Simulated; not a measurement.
All-electron atom: Mg III in [Ne] (the NIST ground configuration). All-electron calculation, scalar-relativistic Kohn-Sham, LB94 model potential, spin-polarised, spherical densities, finite nucleus; Fermi nuclear charge, rms radius 3.057 fm. Program: a radial shooting solver on a logarithmic mesh with Libxc functionals.

Unscreened Slater integrals over Kohn-Sham orbitals (hartree). They are taken over the spin-up orbitals. Empty in this configuration: 3s.

integral,value
"F0(2p,2p)",1.3596
"F2(2p,2p)",0.61189
"F0(2p,2s)",1.3232
"G1(2p,2s)",0.79231
"F0(2p,1s)",1.9503
"G1(2p,1s)",0.24577
"F0(2p,3s)",0.51991
"G1(2p,3s)",0.045031
"F0(2s,2s)",1.3026
"F0(2s,1s)",1.8496
"G0(2s,1s)",0.13810
"F0(2s,3s)",0.51775
"G0(2s,3s)",0.035117
"F0(1s,1s)",7.2391
"F0(1s,3s)",0.57550
"G0(1s,3s)",0.015872
"F0(3s,3s)",0.39326

The calculation behind this needed 1.5 s (wall time) on one thread (processor not recorded).
